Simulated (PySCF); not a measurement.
Isomers of C4H8FNSi2, mass 145.018 u with the commonest isotopes. Theory: wB97X-D/def2-SVPD in PySCF (dipole) on a GFN2-xTB geometry, gas phase. One conformer each, none proved a minimum here; rigid rotors.

Question: Order these by rotational constant C, smallest first.
A. `[N:1]#[C:2][Si@@H:3]1[SiH2:4][CH2:5][CH2:6][C@H:7]1[F:8]` with C2–Si3–Si4–C5 -108°, Si3–Si4–C5–C6 27°, Si4–C5–C6–C7 -51°, C5–C6–C7–F8 -67°
B. `[CH:1]#[C:2][Si@@H:3]1[CH2:4][C@@H:5]([F:6])[SiH2:7][NH:8]1` with C2–Si3–C4–C5 -88°, Si3–C4–C5–F6 -159°, C4–C5–Si7–N8 28°, C5–Si7–N8–Si3 -8°
C. `[N:1]#[C:2][C@@H:3]1[CH2:4][SiH2:5][SiH2:6][C@@H:7]1[F:8]` with C2–C3–C4–Si5 -174°, C3–C4–Si5–Si6 24°, C4–Si5–Si6–C7 3°, Si5–Si6–C7–F8 89°

Answer: B (811.3 MHz), C (848.4 MHz), A (896.9 MHz).

Question: Order these by radius of gyration √(Σ m r²/M), smallest first.
A. `[CH3:1][C@@H:2]1[SiH2:3][C@H:4]([F:5])[Si@@H:6]1[C:7]#[N:8]` with C1–C2–Si3–C4 -138°, C2–Si3–C4–F5 136°, Si3–C4–Si6–C7 95°, C1–C2–Si6–C4 138°
B. `[CH3:1][C@@H:2]1[SiH2:3][C@@H:4]([F:5])[Si@H:6]1[C:7]#[N:8]` with C1–C2–Si3–C4 -111°, C2–Si3–C4–F5 -130°, Si3–C4–Si6–C7 -103°, C1–C2–Si6–C4 111°
C. `[N:1]#[C:2][C@@H:3]1[SiH2:4][SiH2:5][CH2:6][C@@H:7]1[F:8]` with C2–C3–Si4–Si5 -154°, C3–Si4–Si5–C6 3°, Si4–Si5–C6–C7 25°, Si5–C6–C7–F8 64°
D. `[N:1]#[C:2][Si@@H:3]1[SiH2:4][CH2:5][CH2:6][C@H:7]1[F:8]` with C2–Si3–Si4–C5 -108°, Si3–Si4–C5–C6 27°, Si4–C5–C6–C7 -51°, C5–C6–C7–F8 -67°
E. `[CH:1]#[C:2][Si@@H:3]1[CH2:4][C@@H:5]([F:6])[SiH2:7][NH:8]1` with C2–Si3–C4–C5 -88°, Si3–C4–C5–F6 -159°, C4–C5–Si7–N8 28°, C5–Si7–N8–Si3 -8°

Answer: C (2.046 Å), A (2.077 Å), D (2.105 Å), B (2.129 Å), E (2.177 Å).

Question: Order these by rotational constant B, largest first.
A. `[CH:1]#[C:2][Si@@H:3]1[CH2:4][C@@H:5]([F:6])[SiH2:7][NH:8]1` with C2–Si3–C4–C5 -88°, Si3–C4–C5–F6 -159°, C4–C5–Si7–N8 28°, C5–Si7–N8–Si3 -8°
B. `[N:1]#[C:2][Si@@H:3]1[SiH2:4][CH2:5][CH2:6][C@H:7]1[F:8]` with C2–Si3–Si4–C5 -108°, Si3–Si4–C5–C6 27°, Si4–C5–C6–C7 -51°, C5–C6–C7–F8 -67°
C. `[N:1]#[C:2][C@@H:3]1[CH2:4][SiH2:5][SiH2:6][C@@H:7]1[F:8]` with C2–C3–C4–Si5 -174°, C3–C4–Si5–Si6 24°, C4–Si5–Si6–C7 3°, Si5–Si6–C7–F8 89°
D. `[CH3:1][C@@H:2]1[SiH2:3][C@@H:4]([F:5])[Si@H:6]1[C:7]#[N:8]` with C1–C2–Si3–C4 -111°, C2–Si3–C4–F5 -130°, Si3–C4–Si6–C7 -103°, C1–C2–Si6–C4 111°
E. `[CH3:1][C@@H:2]1[SiH2:3][C@H:4]([F:5])[Si@@H:6]1[C:7]#[N:8]` with C1–C2–Si3–C4 -138°, C2–Si3–C4–F5 136°, Si3–C4–Si6–C7 95°, C1–C2–Si6–C4 138°

Answer: E (1371 MHz), D (1205 MHz), B (1153 MHz), C (1080 MHz), A (943.3 MHz).

```json
{"SMILES": "N#C[Si@@H]1[SiH2]CC[C@H]1F", "point group": "C1", "Ia (u·Å²)": "283.21", "Ib (u·Å²)": "438.44", "Ic (u·Å²)": "563.49", "κ": "-0.42", "μa (D)": "3.15", "μb (D)": "1.11", "μc (D)": "0.20"}
{"SMILES": "C[C@@H]1[SiH2][C@H](F)[Si@@H]1C#N", "point group": "C1", "Ia (u·Å²)": "326.97", "Ib (u·Å²)": "368.56", "Ic (u·Å²)": "555.92", "κ": "0.45", "μa (D)": "3.34", "μb (D)": "2.61", "μc (D)": "2.81"}
{"SMILES": "N#C[C@@H]1[SiH2][SiH2]C[C@@H]1F", "point group": "C1", "Ia (u·Å²)": "210.61", "Ib (u·Å²)": "446.12", "Ic (u·Å²)": "557.62", "κ": "-0.70", "μa (D)": "4.58", "μb (D)": "0.02", "μc (D)": "2.45"}
{"SMILES": "C#C[Si@@H]1C[C@@H](F)[SiH2]N1", "point group": "C1", "Ia (u·Å²)": "215.72", "Ib (u·Å²)": "535.78", "Ic (u·Å²)": "622.93", "κ": "-0.83", "μa (D)": "2.02", "μb (D)": "1.15", "μc (D)": "0.20"}
{"SMILES": "N#C[C@@H]1C[SiH2][SiH2][C@@H]1F", "point group": "C1", "Ia (u·Å²)": "221.00", "Ib (u·Å²)": "468.15", "Ic (u·Å²)": "595.71", "κ": "-0.68", "μa (D)": "4.56", "μb (D)": "0.67", "μc (D)": "1.65"}
{"SMILES": "C[C@@H]1[SiH2][C@@H](F)[Si@H]1C#N", "point group": "C1", "Ia (u·Å²)": "299.83", "Ib (u·Å²)": "419.29", "Ic (u·Å²)": "595.61", "κ": "-0.15", "μa (D)": "4.83", "μb (D)": "1.14", "μc (D)": "1.69"}
```

Timing: 6 timed runs behind this (TDDFT wB97X-D/def2-SVPD; inputs of 16 atoms) needed 62 s to 2.1 min of wall time each (median 68 s), on one thread of various Arm Neoverse and Intel Xeon processors (where recorded). Some hosts were shared with other jobs.
